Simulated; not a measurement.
Question: All-electron atom: Lr18+ in [Hg] 5f5 (the NIST ground configuration). All-electron calculation, non-relativistic Kohn-Sham, PBE, spin-polarised, spherical densities, point nucleus; open shells are filled with parallel spins first (spin-orbit coupling, left out, can overturn this in heavy ions); relativity is left out, which matters for an element this heavy. Program: a radial shooting solver on a logarithmic mesh with Libxc functionals. Some entries of the table are withheld. Estimate them.

| orbital | occ. | eigenvalue (eV) | <r^2> (bohr^2) |
|---|---|---|---|
| 1s down | 1 | -127405.0 | 0.0002874 |
| 1s up | 1 | -127405.0 | 0.0002874 |
| 2s up | 1 | -22929.79 | 0.004376 |
| 2s down | 1 | -22929.64 | 0.004376 |
| 2p up | 3 | -22280.87 | 0.003203 |
| 2p down | 3 | -22280.79 | 0.003203 |
| 3s up | 1 | -6283.671 | 0.02590 |
| 3s down | 1 | -6281.926 | 0.02590 |
| 3p up | 3 | -5958.403 | 0.02349 |
| 3p down | 3 | -5956.791 | 0.02349 |
| 3d up | 5 | -5350.463 | 0.01758 |
| 3d down | 5 | -5349.261 | 0.01758 |
| 4s up | 1 | -1958.254 | 0.1115 |
| 4s down | 1 | -1957.578 | 0.1114 |
| 4p up | 3 | -1801.978 | 0.1106 |
| 4p down | 3 | -1801.262 | 0.1105 |
| 4d up | 5 | -1509.123 | 0.1065 |
| 4d down | 5 | -1508.282 | 0.1064 |
| 4f up | 7 | -1099.475 | 0.09344 |
| 4f down | 7 | -1098.157 | 0.09335 |
| 5s up | 1 | -719.6241 | 0.4249 |
| 5s down | 1 | -714.6362 | 0.4241 |
| 5p up | 3 | -653.0291 | 0.4480 |
| 5p down | 3 | -647.9777 | 0.4473 |
| 5d up | 5 | -532.6613 | 0.5034 |
| 5d down | 5 | -527.5256 | 0.5031 |
| 5f up | 5 | (1) | 0.6342 |
| 5f down | 0 | (2) | 0.6369 |
| 6s up | 1 | -347.7350 | (3) |
| 6s down | 1 | -344.6506 | (4) |

Answer: 
(1) 5f up eigenvalue (eV): -379.8136
(2) 5f down eigenvalue (eV): -374.7129
(3) 6s up <r^2> (bohr^2): 1.416
(4) 6s down <r^2> (bohr^2): 1.430

Time and hardware: the calculation behind this took 0.23 s (wall time) on one thread (processor not recorded).
